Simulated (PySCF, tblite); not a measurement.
Isomers of C7H16Si2. Calculated harmonic vibrations of the isolated species, GFN2-xTB (tblite), most abundant isotopes, no scaling. This tight-binding method is rough: wavenumbers can miss measured ones by several per cent, in bad cases by 10 to 20. Modes of hydrogen on silicon can be 10 to 20 % off. One conformer each.

Electronic energies: PBE0/pcSseg-1 single points on the GFN2-xTB geometries (PySCF, gas phase).

```tsv
SMILES	electronic energy, lowest = 0 (kcal/mol)
CCC[SiH2]C#C[SiH2]CC	12.7
C=C[Si@@H]1CC[C@@H](CC)[SiH2]1	0.0
C=CC[C@@H](C)/C([SiH3])=C/[SiH3]	33.3
C[SiH](C)CCC#CC[SiH3]	19.3
C1CC([Si@H]2CCC[SiH2]2)C1	0.0
C=C[C@@H]1C[C@@H]1[C@H]([SiH3])C[SiH3]	34.3
CC(C)(C)[C@H]1C=C[SiH2][SiH2]1	0.9
CC[SiH2]C#C[SiH2]C(C)C	14.2
```

How do GFN2-xTB zero-point energies change the relative energies?

```
                                SMILES  ZPE (kcal/mol)  of it from modes above 1550 cm⁻¹  electronic (kcal/mol)  with ZPE, lowest = 0 (kcal/mol)  lowest mode (cm⁻¹)  rings
             C1CC([Si@H]2CCC[SiH2]2)C1           130.6                              64.6                    0.0                              2.3                  36      2
        C=C[Si@@H]1CC[C@@H](CC)[SiH2]1           128.8                              67.3                    0.0                              0.6                  24      1
        CC(C)(C)[C@H]1C=C[SiH2][SiH2]1           127.4                              66.6                    0.9                              0.0                 19i      1
                  CCC[SiH2]C#C[SiH2]CC           125.7                              67.2                   12.7                             10.1                   5      0
                CC[SiH2]C#C[SiH2]C(C)C           125.6                              67.3                   14.2                             11.5                   9      0
                 C[SiH](C)CCC#CC[SiH3]           124.0                              67.6                   19.3                             15.1                 20i      0
      C=CC[C@@H](C)/C([SiH3])=C/[SiH3]           122.2                              67.1                   33.3                             27.3                  29      0
C=C[C@@H]1C[C@@H]1[C@H]([SiH3])C[SiH3]           123.2                              65.2                   34.3                             29.2                  46      1
```

The zero-point energies span 8.4 kcal/mol, from `C=CC[C@@H](C)/C([SiH3])=C/[SiH3]` to `C1CC([Si@H]2CCC[SiH2]2)C1`. Slightly imaginary modes are left out of the zero-point energy: `CC(C)(C)[C@H]1C=C[SiH2][SiH2]1` 18.9i cm⁻¹ and `C[SiH](C)CCC#CC[SiH3]` 19.8i cm⁻¹. With it `CC(C)(C)[C@H]1C=C[SiH2][SiH2]1` becomes the lowest.

And how do the electronic energies of GFN2-xTB itself compare?

`C1CC([Si@H]2CCC[SiH2]2)C1` 0.0; `C=C[Si@@H]1CC[C@@H](CC)[SiH2]1` 14.8; `CC(C)(C)[C@H]1C=C[SiH2][SiH2]1` 1.4; `CCC[SiH2]C#C[SiH2]CC` 24.3; `CC[SiH2]C#C[SiH2]C(C)C` 24.3; `C[SiH](C)CCC#CC[SiH3]` 24.9; `C=CC[C@@H](C)/C([SiH3])=C/[SiH3]` 16.8; `C=C[C@@H]1C[C@@H]1[C@H]([SiH3])C[SiH3]` 11.6 kcal/mol, lowest = 0. Against the energies above, taken from the same isomer `C1CC([Si@H]2CCC[SiH2]2)C1`, the largest difference is 22.7 kcal/mol.

What do entropy and thermal enthalpy add at 298.15 K and 1 bar (rigid rotor, harmonic oscillator, one conformer each)?

| SMILES | point group | symmetry number | S (cal/(mol K)) | H − H(0) (kcal/mol) | ZPE + H − H(0) − TS (kcal/mol) |
| --- | --- | --- | --- | --- | --- |
| C1CC([Si@H]2CCC[SiH2]2)C1 | C1 | 1 | 105.7 | 7.75 | 106.8 |
| C=CC[C@@H](C)/C([SiH3])=C/[SiH3] | C1 | 1 | 120.6 | 9.45 | 95.7 |
| C=C[C@@H]1C[C@@H]1[C@H]([SiH3])C[SiH3] | C1 | 1 | 112.0 | 8.75 | 98.6 |

Not tabulated: `C=C[Si@@H]1CC[C@@H](CC)[SiH2]1` (lowest mode only 24 cm⁻¹); `CC(C)(C)[C@H]1C=C[SiH2][SiH2]1` (lowest mode only 19i cm⁻¹); `CCC[SiH2]C#C[SiH2]CC` (lowest mode only 5 cm⁻¹); `CC[SiH2]C#C[SiH2]C(C)C` (lowest mode only 9 cm⁻¹); `C[SiH](C)CCC#CC[SiH3]` (lowest mode only 20i cm⁻¹).

Wall times with 25 atoms in the input: PBE0/pcSseg-1 NMR shielding in PySCF (8 runs), 75 s to 2.3 min each. They ran on one thread of Arm Neoverse N1 or Arm Neoverse V2. The times give a sense of scale. The hosts were shared with other jobs, which can slow a run.
